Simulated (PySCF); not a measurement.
C6H5O (SMILES Oc1c[c]ccc1), doublet, at a GFN2-xTB geometry. Base run: PySCF with HF/STO-3G.

Input for PySCF:
```python
from pyscf import gto, scf

mol = gto.Mole()
mol.atom = '''
    O    -2.267451    0.049008   -0.044075
    C    -0.908781    0.004792   -0.018629
    C    -0.287787   -1.249453   -0.087082
    C     1.070582   -1.276374   -0.060520
    C     1.886388   -0.185690    0.027263
    C     1.258750    1.055318    0.094719
    C    -0.121378    1.146733    0.071889
    H    -2.568753    0.963990    0.009024
    H    -0.899647   -2.134512   -0.157271
    H     2.961665   -0.263738    0.044608
    H     1.856819    1.952416    0.165402
    H    -0.597117    2.117824    0.124994
'''
mol.basis = 'sto-3g'
mol.charge = 0
mol.spin = 1
mol.verbose = 3
mol.build()

mf = scf.UHF(mol)
mf.kernel()
mo_i, mo_e, stable_i, stable_e = mf.stability(internal=True, external=True, return_status=True, nroots=6, tol=1e-6)
print('internally stable:', stable_i, ' externally stable:', stable_e)
if not stable_i:
    umf = mf.copy()
    umf.scf_summary = {}
    umf.kernel(umf.make_rdm1(mo_i, mf.mo_occ))
```

The bond that is stretched is that between atoms 11 and 6. A test that says stable can miss a lower solution.

Each row names what was changed in the base input (with any setting that the change needs).

```tsv
change	ΔE vs base (eV)	<S^2>	E after following the instability (Eh)	<S^2> there	stability test says	outcome
base	0.00	0.843	-301.10204	1.69	internal instability	converged
bond × 1.25	1.13	0.844	-301.03361	1.28	internal instability	converged
bond × 1.5	-	-	-	-	-	not converged
bond × 1.8	-	-	-	-	-	not converged
bond × 2.2	4.84	1.685	-300.90535	2.38	internal instability	converged
bond × 3.0	8.42	0.750	-300.89093	1.74	internal instability	converged
```

On stretching, the SCF can end on different states; <S^2> shows the spin contamination of each.
